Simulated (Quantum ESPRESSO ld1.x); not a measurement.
Values are calculated unless marked as measured or tabulated.
Species: the uranium ion U72+. Configuration: [Ar] 4s2 (not the ground configuration). Code: ld1.x of Quantum ESPRESSO 7.5. Model: scalar-relativistic Kohn-Sham, relativistic LDA (MacDonald-Vosko exchange, VWN5 correlation), spin-unpolarised, spherical densities, point nucleus.

Unscreened Slater integrals over Kohn-Sham orbitals (hartree).

| integral | value |
|---|---|
| F0(4s,4s) | 3.3562 |
| F0(4s,3p) | 4.0941 |
| G1(4s,3p) | 0.43878 |
| F0(4s,3s) | 4.1018 |
| G0(4s,3s) | 0.33925 |
| F0(4s,2p) | 4.7368 |
| G1(4s,2p) | 0.27449 |
| F0(4s,2s) | 4.7039 |
| G0(4s,2s) | 0.21392 |
| F0(3p,3p) | 6.3356 |
| F2(3p,3p) | 3.1467 |
| F0(3p,3s) | 6.3567 |
| G1(3p,3s) | 4.1317 |
| F0(3p,2p) | 8.4014 |
| F2(3p,2p) | 2.1768 |
| G0(3p,2p) | 0.88363 |
| G2(3p,2p) | 0.97757 |
| F0(3p,2s) | 8.2416 |
| G1(3p,2s) | 0.70365 |
| F0(3s,3s) | 6.3937 |
| F0(3s,2p) | 8.3410 |
| G1(3s,2p) | 0.89074 |
| F0(3s,2s) | 8.2478 |
| G0(3s,2s) | 0.72655 |
| F0(2p,2p) | 17.172 |
| F2(2p,2p) | 8.0697 |
| F0(2p,2s) | 16.350 |
| G1(2p,2s) | 9.5246 |
| F0(2s,2s) | 15.870 |

Cost: the calculation behind this took 1.3 s of wall time on one thread (processor not recorded).
